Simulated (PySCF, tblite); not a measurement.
Isomers of C2H9NSSi3, one GFN2-xTB conformer each. Single-point energies are computed at PBE0/pcSseg-1 (PySCF, gas phase, no added dispersion term), electronic only.

Problem. Rank them by PBE0/pcSseg-1 energy, lowest first (kcal/mol).
A. `[SiH3]C(=C=S)N([SiH3])[SiH3]`
B. `[CH3:1][S:2][SiH2:3][SiH2:4][SiH2:5][C:6]#[N:7]` with C1–S2–Si3–Si4 -172°, S2–Si3–Si4–Si5 60°, Si3–Si4–Si5–C6 51°

Solution. B (0.0), A (34.0).

As drawn, the lower has a C≡N group and an Si–Si bond, which the higher lacks; the higher has cumulated double bonds, a C=S bond and a C=C bond outside aromatic rings, which the lower lacks. GFN2-xTB itself gives, in the same order: 37.0, 0.0. GFN2-xTB puts [SiH3]C(=C=S)N([SiH3])[SiH3] lowest instead.

Problem. Which frontier levels, dipoles and rotational constants go with these structures?

Solution. 
| SMILES | HOMO (eV, PBE0/pcSseg-1) | LUMO (eV) | dipole (D) | A, B, C (MHz) |
| --- | --- | --- | --- | --- |
| CS[SiH2][SiH2][SiH2]C#N | -6.98 | -1.20 | 3.11 | 1641, 624.5, 552.1 |
| [SiH3]C(=C=S)N([SiH3])[SiH3] | -5.80 | -2.50 | 1.67 | 1468, 910.2, 587.5 |

Problem. What happens when harmonic zero-point energies from GFN2-xTB frequencies are added?

Solution. 
```
                      SMILES  ZPE (kcal/mol)  electronic (kcal/mol)  with ZPE (kcal/mol)
     CS[SiH2][SiH2][SiH2]C#N            60.0                    0.0                  0.0
[SiH3]C(=C=S)N([SiH3])[SiH3]            56.1                   34.0                 30.1
```

The zero-point energies span 3.9 kcal/mol. The order is unchanged.

Wall time of the runs with 16 atoms in the input: PBE0/pcSseg-1 NMR shielding in PySCF (2 runs), 36 to 96 s each. They ran on one thread of Arm Neoverse V2 or Intel Xeon at 2.5 GHz. Each time covers all that its run computed. The hosts were shared with other jobs.
